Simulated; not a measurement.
Reaction (redistribution): `O[SiH2]N[SiH2][SiH3]` + `C[SiH2][SiH](N)O` → `N[SiH](O)[SiH2][SiH3]` + `C[SiH2]N[SiH2]O`

Gas-phase electronic energies from the program, PBE0-D4/def2-TZVP geometries. CBS: MP2 limit from def2 TZ/QZ plus the TZ coupled-cluster correction, frozen cores. Each species was taken in one conformer, which may not be the lowest.

```tsv
species	CCSD(T)/CBS(def2) energy (Eh)
`O[SiH2]N[SiH2][SiH3]`	-1002.62224
`C[SiH2][SiH](N)O`	-751.59466
`N[SiH](O)[SiH2][SiH3]`	-1002.60255
`C[SiH2]N[SiH2]O`	-751.62138
```

Q: Work out ΔE.

A: ΔE = (-1002.60255) + (-751.62138) − (-1002.62224) − (-751.59466) = -0.00703 Eh = -4.4 kcal/mol.

Largest T1 diagnostic among the species: 0.013.

The D4 term adds +0.8 kcal/mol with B3LYP and +0.4 kcal/mol with PBE0; it sums over pairs of atoms, weighted by their polarisabilities, and B3LYP, whose exchange is more repulsive, gets the larger term. In def2-TZVPP, CCSD(T) changes the Hartree–Fock value by +0.9 kcal/mol (the triples alone add +0.1 kcal/mol) and MP2 changes it by +0.7 kcal/mol.

B3LYP here is the variant with VWN-RPA as its local correlation; programs differ in this.

Wall-clock times of runs on species here: PBE0-D4/def2-TZVP relaxation (4 runs), 32 to 66 s each. They ran on 2 to 4 threads of AMD EPYC 7B13 or AMD EPYC 7R13, plus one NVIDIA H100 GPU for 3 of the runs. Shared hosts and GPUs; development build.
